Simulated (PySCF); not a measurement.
How the spin-state energies of [CaCl]+ ([Cl][Ca+]) depend on the method. Geometries: PBE0-D3(BJ)/def2-SVP (PySCF; restricted for the singlet, unrestricted otherwise). Single points in def2-TZVP with PySCF; singlets are restricted closed-shell determinants, CCSD(T) of open shells rests on UHF. Energies in kcal/mol relative to the singlet. Only these multiplicities were tried. The multiplicity alone is fixed; the spatial state is the one that the search reached.

Lowest PBE0-D3(BJ)/def2-SVP geometry:

```xyz
2

Ca    -0.6715    -0.6845    -0.6603
Cl     0.6674     0.6781     0.6583
```
Charge +1, spin multiplicity 1.

| method | triplet | lowest |
|---|---|---|
| PBE0-D3(BJ) | 94.3 | singlet |
| B3LYP | 91.3 | singlet |
| PBE | ? | ? |
| r2SCAN | 99.0 | singlet |
| TPSSh | 98.5 | singlet |
| CCSD(T), frozen core | 84.3 | singlet |

Question: Fill in the missing entries.

Answer: 
- PBE, triplet: 97.3
- PBE, lowest: singlet

All methods put the singlet lowest.
